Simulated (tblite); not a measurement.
Compound: C2H5GaN2.
Numbering: `[H]/[N:5]=[CH:4]\[GaH2-:3][N+:2]#[CH:1]` (hydrogens: H6 on C1; H7, H8 on Ga3; H9 on C4; H10 on N5)
Bond orders are those of one Lewis drawing.

Computed with GFN2-xTB (tblite), gas phase: L-BFGS steps from a force-field or distance-geometry start until the largest atomic force falls under 0.01 eV/Å.

Step 40: E = -374.0340 eV
```
atom  x, y, z in Å  |  force x, y, z in eV/Å
C1      2.5733    0.6717    0.0144   -0.076  -0.006  -0.004
N2      1.6775   -0.0277   -0.1459    0.021  -0.029  -0.009
Ga3    -0.0691   -0.9872   -0.1489   -0.028  -0.019   0.012
C4     -1.3720    0.5843   -0.0145    0.019   0.018  -0.011
N5     -2.5345    0.6774   -0.4965    0.004  -0.002  -0.003
H6      3.3963    1.3244    0.1570   -0.016  -0.013  -0.010
H7      0.2615   -1.7867    1.1385    0.011   0.052  -0.003
H8      0.0238   -1.8029   -1.4590   -0.007   0.036   0.002
H9     -1.0970    1.4616    0.5898    0.023  -0.006   0.051
H10    -2.8510   -0.1102   -1.0690    0.049  -0.033  -0.026
```

Step 41: E = -374.0357 eV
```
atom  x, y, z in Å  |  force x, y, z in eV/Å
C1      2.5637    0.6741    0.0147   -0.030  -0.014  -0.009
N2      1.6721   -0.0310   -0.1455    0.031  -0.002  -0.014
Ga3    -0.0719   -0.9861   -0.1526   -0.007  -0.002   0.079
C4     -1.3676    0.5877   -0.0150   -0.066   0.036  -0.006
N5     -2.5324    0.6763   -0.4966    0.083  -0.055  -0.002
H6      3.3934    1.3199    0.1549   -0.051  -0.018  -0.008
H7      0.2652   -1.7812    1.1363   -0.005   0.052  -0.007
H8      0.0215   -1.8022   -1.4551   -0.011   0.007  -0.052
H9     -1.0941    1.4616    0.5981   -0.007  -0.040   0.004
H10    -2.8410   -0.1145   -1.0731    0.063   0.035   0.014
```

Step 42: E = -374.0364 eV
```
atom  x, y, z in Å  |  force x, y, z in eV/Å
C1      2.5563    0.6765    0.0142   -0.002  -0.021  -0.010
N2      1.6680   -0.0326   -0.1465    0.025   0.004  -0.019
Ga3    -0.0722   -0.9862   -0.1534   -0.006  -0.002   0.084
C4     -1.3651    0.5886   -0.0153   -0.068   0.026   0.008
N5     -2.5298    0.6770   -0.4970    0.089  -0.055  -0.005
H6      3.3896    1.3177    0.1541   -0.057  -0.008  -0.005
H7      0.2692   -1.7772    1.1359   -0.010   0.046   0.001
H8      0.0198   -1.8050   -1.4528   -0.013   0.003  -0.062
H9     -1.0918    1.4585    0.6039   -0.016  -0.038  -0.007
H10    -2.8351   -0.1127   -1.0771    0.059   0.044   0.017
```

Task: Estimate the geometry and energy of step 43. (The exact step hangs on the optimiser's Hessian estimate; all steps are aligned on step 42, rigid shifts and turns removed.)

Result: E = -374.0373 eV, largest force 0.081 eV/Å
```
atom  x, y, z in Å  |  force x, y, z in eV/Å
C1      2.5443    0.6808    0.0127    0.029  -0.040  -0.013
N2      1.6624   -0.0356   -0.1500    0.011   0.010  -0.025
Ga3    -0.0722   -0.9883   -0.1525   -0.011  -0.007   0.048
C4     -1.3616    0.5883   -0.0153   -0.046  -0.005   0.030
N5     -2.5250    0.6800   -0.4983    0.075  -0.029  -0.007
H6      3.3812    1.3160    0.1535   -0.050   0.020   0.000
H7      0.2771   -1.7700    1.1375   -0.014   0.029   0.021
H8      0.0171   -1.8116   -1.4500   -0.016   0.008  -0.049
H9     -1.0872    1.4502    0.6137   -0.024  -0.017  -0.009
H10    -2.8272   -0.1052   -1.0851    0.046   0.031   0.005
```

The energy changes by -0.0010 eV. The first-order estimate −F·Δx gives -0.0014 eV and the mean of the old and new forces, exact on a quadratic surface, -0.0010 eV. The step makes an angle of 77° with the force vector and moves no atom by more than 0.014 Å.

The cost below is that of the whole relaxation. Time: 0.82 s of wall time. Hardware: one thread of an Arm Neoverse N1, on a shared host.
